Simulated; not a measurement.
`C[SiH](Cl)C#CO` + NH₃ → `NC#CO` + `C[SiH2]Cl`  (substitution at a C–Si bond)

Gas-phase electronic energies from the program, PBE0-D4/def2-TZVP geometries. CCSD(T)/CBS adds triple-zeta CCSD(T) − MP2 to the extrapolated MP2 energy (def2 sets, frozen cores). This one scheme is used for every species. DFT in def2-TZVPP. One conformer a species, not always the lowest.

```json
{"level": "ωB97X-V", "ΔE (kJ/mol)": "113.4"}
{"level": "B2PLYP", "ΔE (kJ/mol)": "120.0"}
{"level": "SCS-MP2/def2-TZVPP", "ΔE (kJ/mol)": "129.7"}
{"level": "SCS-MP2/def2-QZVPP", "ΔE (kJ/mol)": "130.9"}
```

Task: What does CCSD(T)/CBS give? (An estimate is asked.)

Result: the program gave: +128.9 kJ/mol. The listed levels differ from it by -15.5, -8.9, 0.8, 2.0 kJ/mol.

Largest T1 diagnostic among the species: 0.013.

The D4 term adds +5.9 kJ/mol with B3LYP and +3.5 kJ/mol with PBE0; it sums over pairs of atoms, weighted by their polarisabilities, and B3LYP, whose exchange is more repulsive, gets the larger term. In def2-TZVPP, CCSD(T) changes the Hartree–Fock value by +13.8 kJ/mol (the triples alone add +3.3 kJ/mol) and MP2 changes it by +21.6 kJ/mol.

B3LYP here is the variant with VWN-RPA as its local correlation; programs differ in this.

CCSD(T)/CBS has its own doubt, a few kJ/mol and more with outer-core shells, so smaller differences from it don't rank the levels.

Wall-clock times of runs on species here (4 to 11 atoms): PBE0-D4/def2-TZVPP single point (4 runs), 0.46 to 3.8 s each on 2 to 4 threads; PBE0-D4/def2-TZVP vibrational analysis (3 runs), 7.5 to 74 s each on 2 threads. They ran on various AMD EPYC, Arm Neoverse and Intel Xeon processors (where recorded). Some hosts were shared with other jobs. The program was a development build.
